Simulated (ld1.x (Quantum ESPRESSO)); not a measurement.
# Building the TM potential for tungsten (Wu–Cohen, scalar-relativistic).

```json
{
  "Element": "tungsten (W)",
  "Generator": "ld1.x (Quantum ESPRESSO) 7.5",
  "Type": "norm-conserving Troullier–Martins (Kleinman–Bylander form)",
  "Functional": "Wu–Cohen",
  "Relativity": "scalar-relativistic",
  "Frozen core": "[Xe] 4f14",
  "Valence charge": "6",
  "Reference configuration": "5d4 6s1.75 6p0.25",
  "Partial waves": "6s (bound): rc 2.55 bohr; 6p (bound): rc 3.90 bohr; 5d (bound): rc 1.60 bohr",
  "Local potential": "all-electron potential smoothed inside 1.65 bohr (lloc = -2)",
  "Core correction": "Bessel-smoothed model core inside 1.25 bohr"
}
```

What the tests gave:

```json
{
  "Cutoffs needed": "30 Ry and 45 Ry (the cutoffs (Ry, on a coarse ladder) from which the occupation-weighted sum of valence levels, in a spherical-Bessel basis at the reference potential, stays within 10 and 1 mRy of its value at 400 Ry)",
  "Ghost test": "ghost state, extra bound levels that the all-electron valence spectrum of the same l lacks: s at -28.2 eV; a true bound ghost makes a file unfit for plane-wave use (spherical-Bessel basis up to 400 Ry, 20 bohr box)",
  "Largest excitation error": "-115 meV (all-electron minus pseudo) for 5d5 6s0 6p0, out of 7 test configurations"
}
```

Generation and tests took about 1.4 s on one core of a shared server CPU.
